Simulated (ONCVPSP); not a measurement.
## Which change was made? (Pa, ONCV)

protactinium, optimised norm-conserving Vanderbilt (ONCV), made with ONCVPSP 4.0.1 (PBEsol, fully relativistic). Core [Xe] 4f14 5d10, reference 5f1 6s2 6p6 6d2 7s2. Waves: 6s+7s: rc 2.55 bohr, ncon 4, nbas 8, qcut 4.8 1/bohr, 2 projectors; 6p: rc 2.85 bohr, ncon 3, nbas 6, qcut 5.8 1/bohr, 3 projectors, debl 1.5 Ha; 6d: rc 3.65 bohr, ncon 5, nbas 9, qcut 4.1 1/bohr, 2 projectors, debl 0.4 Ha; 5f: rc 1.85 bohr, ncon 4, nbas 9, qcut 10.5 1/bohr, 2 projectors, debl 1 Ha. Local part: polynomial inside 1.20 bohr (lpopt 5, dvloc0 0 Ha). Core correction: none.

Open shells are filled in proportion to 2j + 1.

Cutoffs, loose and tight: the cutoffs (Ha) at which the residual kinetic energy of the hardest occupied pseudo-wave falls to 1 and 0.1 mHa per electron. They do not see the model core or the augmentation charge, which bear on the density cutoff. Test errors are all-electron minus pseudo excitation energies from the reference, over the configurations 5f2 6s2 6p6 6d1 7s2; 5f2 6s2 6p6 6d1 7s1; 5f2 6s2 6p6 6d1 7s0; 5f2 6s2 6p6 6d0 7s2; variants that change the core or the reference have their own tests.

The base gives: outcome: generated; cutoff, loose: 38 Ha; cutoff, tight: 43 Ha; bound ghosts: s; GHOST(+) flags above zero: p3/2, d5/2, p1/2, d3/2; largest test error (meV): +61.

**Question.** After one change the result is: outcome: generated; cutoff, loose: 38 Ha; cutoff, tight: 43 Ha; bound ghosts: s; GHOST(+) flags above zero: p3/2, d5/2, p1/2, d3/2; largest test error (meV): +82. Which change was it?
A. s: qcut 3.4
B. p: nproj 1
C. scalar-relativistic
D. local potential polynomial inside 1.20 bohr (lpopt 5, dvloc0 7 Ha)

**Answer.** A. The others give: local potential polynomial inside 1.20 bohr (lpopt 5, dvloc0 7 Ha) → outcome: generated; cutoff, loose: 38 Ha; cutoff, tight: 43 Ha; bound ghosts: s; GHOST(+) flags above zero: p3/2, p1/2; largest test error (meV): +44 | p: nproj 1 → outcome: generated; cutoff, loose: 38 Ha; cutoff, tight: 43 Ha; bound ghosts: s, p3/2, p1/2; GHOST(+) flags above zero: d5/2, d3/2; largest test error (meV): -52 | scalar-relativistic → outcome: generated; cutoff, loose: 38 Ha; cutoff, tight: 43 Ha; bound ghosts: s; GHOST(+) flags above zero: p, d; largest test error (meV): -66.

Run times: 5 timed runs behind this took 6.4 to 11 s of wall time each (median 10 s), on one thread (processor not recorded).
